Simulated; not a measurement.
Total energies of WCp(C6H6) (C₁₁H₁₁W) from the program at PBE0-D4/def2-TZVP, gas phase (1 Eh = 27.2114 eV = 2625.5 kJ/mol). The reference geometry is relaxed at PBE-D4/def2-SVP.

| state | geometry | energy (Eh) |
| --- | --- | --- |
| charge 0 doublet | reference | -492.56265 |
| charge 1 triplet | reference | -492.33127 |
| charge 0 quartet | relaxed at PBE-D4/def2-SVP | -492.47712 |

In the def2 sets W takes a core potential; there is no spin–orbit coupling.

Problem. Work out the vertical ionisation energy to the triplet.

Solution. E(charge 1 triplet) − E(charge 0 doublet) = -492.33127 − (-492.56265) = 0.23138 Eh = 6.30 eV. For comparison, −ε of the highest occupied level of the spin that leaves is 4.80 eV at this level, 1.50 eV less.

Problem. Which of the charge 0 states is lowest, and how far above it are the others?

Solution. The doublet. quartet: -492.47712 − (-492.56265) = 0.08553 Eh = 224.6 kJ/mol. A sextet, which d5 allows, wasn't run and may lie lower.

Timing: 3 timed runs behind this (PBE0-D4/def2-TZVP single point; inputs of 23 atoms) took 85 s to 5.5 min of wall time each, on 4 threads of Intel Xeon at 2.5 GHz. The hosts were shared with other jobs. The program was a development build.
